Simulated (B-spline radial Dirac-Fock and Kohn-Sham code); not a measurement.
## Elastic scattering of 363 eV electrons by neutral seaborgium

The computed values come from a radial atomic solver: relativistic (Dirac) partial waves in the static field of the Dirac-Fock atom with Furness-McCarthy exchange, without polarisation or absorption potentials.

```tsv
θ (°)	dσ/dΩ (Å²/sr)	Sherman function
0	36.3	0.000
10	7.78	-0.013
20	0.528	-0.040
30	0.845	0.095
40	0.311	0.225
50	0.00687	-0.912
60	0.215	-0.243
70	0.274	-0.145
80	0.0918	-0.065
90	0.0130	0.876
100	0.0545	0.124
110	0.0420	-0.132
120	0.0258	-0.492
130	0.0857	-0.131
140	0.0953	-0.052
150	0.0128	0.015
160	0.0568	0.028
170	0.307	0.003
180	0.465	0.000
```

**Question.** What integrated cross sections go with this distribution?

**Answer.** The total elastic cross section is 4.06 Å², the first transport cross section 1.12 Å² and the second, weighted with (3/2) sin²θ, 1.47 Å². The mean deflection is ⟨1 − cos θ⟩ = 0.275, and 9.1 % of the collisions scatter beyond 90°.

On this grid of angles the cross section has minima near 20°, 50°, 90°, 120°, 150°, from interference among the few low partial waves with large phase shifts.
